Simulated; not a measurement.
The numbers below are computed, except where a source is named.
Species: Be. Configuration: [He] 2s2.

Level of theory: scalar-relativistic Kohn-Sham, PBE, spin-polarised, spherical densities, finite nucleus; Fermi nuclear charge, rms radius 2.519 fm (a radial shooting solver on a logarithmic mesh with Libxc functionals).

Energy parts (hartree):
total: -14.63287
kinetic: 14.56669
electron-nucleus: -33.65034
Hartree: 7.17052
exchange-correlation: -2.71975

Orbitals (lengths in bohr, moments of r in powers of bohr; <r^-3> diverges for s and p1/2; r(max) is where P^2 peaks):
orbital	occ.	eigenvalue (hartree)	<1/r>	r(max)	<r^4>	<r^-3>
1s	2	-3.90326	3.662	0.2661	0.1582	-
2s	2	-0.20615	0.5440	2.042	127.2	-
2p	0	-0.07417	0.4194	2.292	406.5	0.2769

The highest occupied level is 2s at -5.610 eV. For comparison, the ionisation energy in NIST's Atomic Spectra Database is 9.323 eV (measured). In exact Kohn-Sham theory the highest level is minus the ionisation energy, but local and semilocal functionals leave it too shallow, through self-interaction and a potential that decays too fast; potentials with the right tail come closer. The density falls to 0.001 e/bohr^3 at r = 4.12 bohr. The electron density at the nucleus is 36.02 e/bohr^3 (large components only). Summed over all electrons, <r^2> = 16.77 bohr^2, which gives a Langevin (diamagnetic) susceptibility term of -13.3 x 10^-6 cm^3/mol.

Timing: the run behind this needed 0.08 s of wall time on one thread (processor not recorded).
